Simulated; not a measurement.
Values are calculated unless marked as measured or tabulated.
Rn XI, configuration [Xe] 4f14 5d8 (the NIST ground configuration). Code: a radial shooting solver on a logarithmic mesh with Libxc functionals. Model: scalar-relativistic Kohn-Sham, r2SCAN, spin-polarised, spherical densities, finite nucleus; open shells are filled with parallel spins first (spin-orbit coupling, left out, can overturn this in heavy ions); meta-GGA in the generalised Kohn-Sham scheme; Fermi nuclear charge, rms radius 5.6915 fm.

Normalised radial functions P(r) = r R(r), r in bohr:

```
   r/bohr * 5s up, o 5p down (the largest magnitude, 1.39, reaches the edge; | marks zero, & curves that meet)
0.0006681                             o *
 0.001005                             o *
 0.001523                             o  *
  0.00229                             o   *
 0.003444                             |o  *
 0.005179                             |o   *
 0.007851                             | o  *
  0.01181                             |  &
  0.01775                             *    o
   0.0267                        *    |      o
  0.04015                     *       |     o
  0.06086                          *  |o
  0.09153                      o      |      *
   0.1376                    o        |         *
    0.207                       *     |   o
   0.3138               *             |             o
   0.4718                          o  |        *
   0.7096     o                       |                          *
    1.067          o                  |              *
    1.617                        o    |  *
    2.432                             &
```

5s up: eigenvalue -354.20 eV, 4 radial nodes at r = 0.0173, 0.0704, 0.182, 0.417 bohr, <r> = 0.764 bohr, 90 % of the charge inside 1.08 bohr. 5p down: eigenvalue -275.67 eV, 3 radial nodes at r = 0.0652, 0.187, 0.449 bohr, <r> = 0.852 bohr, 90 % of the charge inside 1.21 bohr.

Time and hardware: the run behind this took 0.22 s of wall time on one thread (processor not recorded).
